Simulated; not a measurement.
V(C5H4Me)2(SH)2 (C12H16S2V), relaxed as a doublet with UKS r2SCAN-D4/def2-SVP, starting from the GFN2-xTB geometry. Force threshold 0.03 eV/Å.

Start:

```xyz
31

C    -0.0142    0.4512    2.1654
C     0.8570    1.2992    3.0255
C    -1.1415    0.8818    1.4218
C    -1.7789   -0.2447    0.8946
C    -1.0460   -1.3855    1.2881
C     0.0356   -0.9586    2.0693
C    -0.6273   -0.0048   -2.0745
C    -1.6262    1.0223   -2.4913
C     0.7748    0.0997   -2.2489
C     1.3672   -1.1022   -1.8302
C     0.3478   -1.9426   -1.3514
C    -0.8834   -1.2838   -1.5526
S     0.9081    2.1628   -0.1607
S     2.6029   -0.2760    0.6518
V     0.3125   -0.1215   -0.0254
H     1.8992    0.9902    2.9292
H     0.5624    1.1907    4.0709
H     0.7734    2.3467    2.7415
H    -1.4922    1.9025    1.3575
H    -2.7244   -0.2432    0.3728
H    -1.3335   -2.4142    1.1198
H     0.7342   -1.5952    2.5959
H    -2.6078    0.8118   -2.0702
H    -1.7156    1.0353   -3.5793
H    -1.3038    2.0135   -2.1677
H     1.2825    0.9134   -2.7495
H     2.4129   -1.3570   -1.9318
H     0.4749   -2.9692   -1.0348
H    -1.8598   -1.7258   -1.4205
H     2.0957    2.1035   -0.7494
H     2.7136   -1.6001    0.7342
```

```tsv
step	energy (eV)	largest force component (eV/Å)	SCF passes
1	-60037.8842	0.859	29
2	-60038.1384	0.428	33
3	-60038.1451	0.335	32
4 (rejected)	-60038.1443	0.156	32
5	-60038.1649	0.130	30
6 (rejected)	-60038.1631	0.163	30
7	-60038.1705	0.032	27
8	-60038.1707	0.024	28
```

Force components are those of the run's own axes.

End:

Cartesian coordinates in Å:
```
C -0.054 0.466 2.242
C 0.852 1.296 3.079
C -1.154 0.917 1.450
C -1.789 -0.203 0.875
C -1.080 -1.371 1.298
C -0.016 -0.955 2.128
C -0.648 -0.037 -2.132
C -1.661 1.002 -2.485
C 0.765 0.084 -2.305
C 1.388 -1.107 -1.871
C 0.377 -1.977 -1.385
C -0.877 -1.330 -1.589
S 0.915 2.206 -0.161
S 2.639 -0.339 0.685
V 0.323 -0.140 -0.029
H 1.890 0.943 2.970
H 0.562 1.207 4.140
H 0.809 2.353 2.785
H -1.442 1.959 1.310
H -2.663 -0.173 0.227
H -1.318 -2.400 1.033
H 0.731 -1.599 2.592
H -2.640 0.787 -2.031
H -1.805 1.048 -3.578
H -1.320 1.992 -2.145
H 1.270 0.958 -2.711
H 2.458 -1.292 -1.864
H 0.531 -2.972 -0.967
H -1.855 -1.748 -1.353
H 2.061 2.119 -0.871
H 2.753 -1.693 0.662
```

By distances, no bond broke or formed. The bond that changes most is C1–V15, from 2.29 to 2.38 Å (atoms count from 1).

No frequencies were taken in this run, so the end may be a saddle point.

Run time 46 s (2 threads of AMD EPYC 7R13 on a shared host and a share (18 GiB) of an NVIDIA H100 80GB HBM3), peak host memory 1.1 GiB.
